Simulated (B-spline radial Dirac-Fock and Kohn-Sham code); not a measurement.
**How the levels of curium move as electrons are removed**

These are calculated numbers from a radial finite-basis atomic code; the model is multi-electron Dirac-Fock with separately optimised hole states, Breit and Lamb-shift corrections added in first order. Each ion is free and in its tabulated ground configuration. Correlation and solid-state effects are left out.

Reference: Cm⁵⁴⁺, [Kr] 4d6, with L2 26547.5 eV, M1 9152.1 eV, M3 7632.8 eV, M4 7038.8 eV, N2 3986.2 eV, Lβ1 (L2-M4) 19508.7 eV. Shifts from it, in eV (a dash: the subshell is empty, belongs to an open shell averaged over j, or its hole state is left out as unreliable):

```csv
ion,configuration,L2,M1,M3,M4,N2,Lβ1
Cm⁵⁵⁺,[Kr] 4d5,?,?,?,?,?,?
Cm⁵⁶⁺,[Kr] 4d4,+221.6,+197.0,+194.5,+199.1,+156.8,+22.52
Cm⁵⁷⁺,[Kr] 4d3,+334.1,+296.9,+293.0,+299.9,+236.1,+34.19
Cm⁵⁸⁺,[Kr] 4d2,+447.8,+397.6,+392.3,+401.7,+315.9,+46.14
Cm⁵⁹⁺,[Kr] 4d1,+562.7,+499.1,+492.5,+504.4,+396.3,+58.35
Cm⁶⁰⁺,[Ar] 3d10 4s2 4p6,+678.8,+601.6,+593.5,+608.0,+477.3,+70.82
Cm⁶¹⁺,[Ar] 3d10 4s2 4p5,+796.8,+703.4,–,+711.6,–,+85.25
```

**Question.** Give the missing shifts for Cm⁵⁵⁺.

**Answer.** L2 +110.2, M1 +98.1, M3 +96.8, M4 +99.1, N2 +78.1, Lβ1 +11.11 (eV).

Over this range L2 (2p1/2) moves by +796.8 eV and Lβ1 by +85.2 eV: a line is a difference of two levels that shift in the same direction.
